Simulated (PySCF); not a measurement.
InEt2(CH2SiH3), C5H15InSi.
Structure used (PBE0-D3(BJ)/def2-SVP), in Å, numbered top down from 1:
```
atom  x, y, z in Å
In1    0.3333    0.2751   -0.4801
C2     2.3429   -0.1176    0.2817
C3     2.3847   -0.4823    1.7634
H4     2.9708    0.7639    0.0758
H5     2.7541   -0.9419   -0.3262
H6     3.4145   -0.6821    2.1073
H7     1.9890    0.3234    2.4033
H8     1.7932   -1.3852    1.9837
C9    -0.3683    2.1927   -1.2579
C10   -1.8088    2.1872   -1.7515
H11    0.3282    2.4903   -2.0608
H12   -0.2246    2.9362   -0.4548
H13   -2.1216    3.1724   -2.1394
H14   -1.9641    1.4599   -2.5649
H15   -2.5179    1.9197   -0.9513
C16   -1.1422   -1.3486   -0.4912
Si17  -1.3165   -2.2582    1.1271
H18   -2.1104   -0.9207   -0.7993
H19   -0.8335   -2.0658   -1.2722
H20   -0.0606   -3.0094    1.4487
H21   -1.5640   -1.3033    2.2586
H22   -2.4421   -3.2507    1.1431
```

Computed with TDDFT CAM-B3LYP/def2-SVPD, vertical, gas phase, core orbitals frozen in the response, def2 core potentials past Kr (PySCF 2.14.0, density-fitted response routines). Spin–orbit coupling is left out.

Ground-to-excited transition dipoles (e·a0, same axes as the geometry; the sign carries no meaning), for the states with f of 0.002 or more among the lowest 10:

| state | E (eV) | μx | μy | μz |
| --- | --- | --- | --- | --- |
| S2 | 4.553 | 0.082 | 0.127 | 0.012 |
| S3 | 5.655 | 0.434 | -0.768 | 0.448 |
| S4 | 5.800 | -0.757 | -0.517 | 0.031 |
| S5 | 6.690 | -0.093 | 0.151 | -0.022 |
| S8 | 7.112 | 0.533 | -0.046 | 0.197 |
| S9 | 7.207 | 0.069 | -0.205 | -0.041 |
| S10 | 7.323 | -0.011 | -0.781 | 0.445 |

Problem. What oscillator strength does each state have?

Solution. f = (2/3) ΔE |μ|² with ΔE in hartree (27.2114 eV).

| state | \|μ\|² (au) | \|μ\| (D) | f |
| --- | --- | --- | --- |
| S2 | 0.023 | 0.39 | 0.003 |
| S3 | 0.979 | 2.52 | 0.136 |
| S4 | 0.841 | 2.33 | 0.119 |
| S5 | 0.032 | 0.45 | 0.005 |
| S8 | 0.325 | 1.45 | 0.057 |
| S9 | 0.049 | 0.56 | 0.009 |
| S10 | 0.808 | 2.29 | 0.145 |

Problem. Which bond between heavy atoms lies closest to the direction of the S10 transition dipole?

Solution. In1–C9, at 21° from it; next C16–Si17 at 31°.

Problem. What angle do the transition dipoles of S3 and S4 make?

Solution. |cos θ| = |μa·μb| / (|μa| |μb|) = 0.09, so θ ≈ 85° (taken between 0 and 90°, since the signs are arbitrary).

Problem. What peak molar absorption coefficient would the strongest computed level give as a lone Gaussian band 0.3 eV wide at half height?

Solution. ε(max) = 2.175×10⁸ f / FWHM, with the width in cm⁻¹. S10: 2.175×10⁸ × 0.1450 / 2420 ≈ 13000 L mol⁻¹ cm⁻¹.

The run took 4.7 min wall, 3.9 min CPU (with the writing of density and orbital grids) on one thread, AMD EPYC (x86_64), shared host with 64 logical CPUs at a one-minute load of 53, and the process peaked at 1.7 GiB of memory.

One conformer stands for the species.
